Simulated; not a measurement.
Species: Fm59+. Configuration: [Ar] 3d10 4s1.75 4p6 4d5 5d0.25 (fractional occupations, a model configuration). All-electron calculation, scalar-relativistic Kohn-Sham, PBE, spin-polarised, spherical densities, finite nucleus; open shells are filled with parallel spins first (spin-orbit coupling, left out, can overturn this in heavy ions); Fermi nuclear charge, rms radius 5.89 fm (estimated from 0.836 A^(1/3) + 0.57 fm). Program: a radial shooting solver on a logarithmic mesh with Libxc functionals.

Local quantities along the radius. ELF = 1/(1 + alpha^2) is the electron localisation function; alpha = (tau - tau_W)/tau_unif compares the Pauli kinetic energy density with that of the uniform gas (summed over spins). tau is taken from the large components.

r (bohr)     ELF    alpha
0.0005693  1.000  0.01508
0.0007354  1.000  0.01689
0.0009424  1.000  0.01922
0.001217   0.999  0.02252
0.001572   0.999  0.02720
0.002031   0.999  0.03415
0.002624   0.998  0.04493
0.003362   0.996  0.06194
0.004343   0.992  0.09248
0.00561    0.978   0.1499
0.007247   0.934   0.2656
0.009287   0.804   0.4935
0.012      0.543   0.9183
0.0155     0.352    1.357
0.02002    0.385    1.263
0.02586    0.594   0.8263
0.03314    0.741   0.5909
0.0428     0.705   0.6469
0.05529    0.455    1.094
0.07142    0.357    1.342
0.09153    0.603   0.8110
0.1182     0.750   0.5776
0.1527     0.500   0.9991
0.1973     0.253    1.720
0.2548     0.688   0.6741
0.3266     0.788   0.5191
0.4218     0.400    1.225
0.5449     0.026    6.157
0.7039     0.004    15.22
0.902      0.000    56.65
1.165      0.000    776.4

On this mesh the ELF has minima near r = 0.018, 0.063, 0.20 bohr, which separate the shells, and maxima near 0.038 (0.75), 0.12 (0.75), 0.29 (0.79).

Run time: the run behind this took 0.2 s of wall time on one thread (processor not recorded).
